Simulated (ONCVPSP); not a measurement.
# Pseudopotential generation for tin: ONCV, PBEsol, scalar-relativistic.

```json
{
  "Element": "tin",
  "Generator": "ONCVPSP 4.0.1",
  "Type": "optimised norm-conserving Vanderbilt (ONCV)",
  "Functional": "PBEsol",
  "Relativity": "scalar-relativistic",
  "Frozen core": "[Kr]",
  "Valence charge": "14",
  "Reference configuration": "4d10 5s2 5p1 (charge +1)",
  "Partial waves": "5s: rc 1.75 bohr, ncon 4, nbas 8, qcut 3.6 1/bohr, 1 projector; 5p: rc 2.15 bohr, ncon 3, nbas 6, qcut 4 1/bohr, 2 projectors, debl 1.3 Ha; 4d: rc 1.30 bohr, ncon 3, nbas 8, qcut 14.2 1/bohr, 2 projectors, debl 3.9 Ha",
  "Local potential": "polynomial inside 1.30 bohr (lpopt 2, dvloc0 0 Ha)",
  "Core correction": "Teter function, fcfact 5.75, rcfact 1.35"
}
```

All-electron outer shells of the reference configuration (PBEsol, scalar-relativistic, ld1.x):

```tsv
shell	level (eV)	outermost node (bohr)	outermost maximum (bohr)
4s	-141.76	0.40	0.74
4p	-97.58	0.41	0.79
4d	-33.78	0.39	0.88
5s	-17.88	0.98	1.99
5p	-10.28	1.08	2.43
```

Question: Is a potential produced?

Answer: No. ONCVPSP 4.0.1 stopped with "ERROR pspot: first pseudo wave function has node, program will stop": the optimised pseudo-wave of the first projector has a node, so the radial equation cannot be inverted for a potential. It happened in the s channel.

Time and hardware: the ONCVPSP run behind this lasted 0.18 s of wall time on one thread (processor not recorded).
